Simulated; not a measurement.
Reactions of `CC[C](=O)[ZnH]`.

Program: an electronic-structure code. Geometries: PBE0-D4/def2-TZVP. ΔE: electronic, gas phase. CCSD(T)/CBS adds triple-zeta CCSD(T) − MP2 to the extrapolated MP2 energy (def2 sets, frozen cores). This one scheme is used for every species, atoms too. Open shells (•) are unrestricted, without spin–orbit coupling. Spin–orbit coupling would lower the free atoms: a little for C, O. Scalar relativity is left out up to krypton. Each species was taken in one conformer, which may not be the lowest.

| reaction | MP2/CBS(def2) (eV) |
| --- | --- |
| `CC[C](=O)[ZnH]` → 3 C• + 6 H• + O• + Zn (atom) | 42.28 |
| `CC[C](=O)[ZnH]` + `[OH][Al]([F])[SH]` → `[OH][Al]([F])[ZnH]` + `CCC(=O)S` | 0.51 |
| `CC[C](=O)[ZnH]` + `COC(N)[SiH3]` → `N[CH]([SiH3])[ZnH]` + `CCC(=O)OC` | -1.13 |
| `CC[C](=O)[ZnH]` + `C[SiH2]N` → `C[SiH2][NH][ZnH]` + `CCC=O` | -0.74 |
| `CC[C](=O)[ZnH]` → `[CH3][Zn][CH2]C=O` | -0.75 |
| `CC[C](=O)[ZnH]` + `COC` → `C[O][ZnH]` + `CCC(C)=O` | -1.51 |

Give the CCSD(T)/CBS values in the same order. (Best estimate.)

Computed: 41.46, 0.47, -1.04, -0.68, -0.62, -1.42 eV.

Largest T1 diagnostic: 0.017, for Zn (atom).

Wall times of runs on species here: PBE0-D4/def2-TZVP vibrational analysis (9 runs), 36 s to 2.9 min each. They ran on 2 to 4 threads of various AMD EPYC, Arm Neoverse and Intel Xeon processors (where recorded), plus one NVIDIA H100 GPU for one of the runs. Some shared hosts and GPUs; development build.
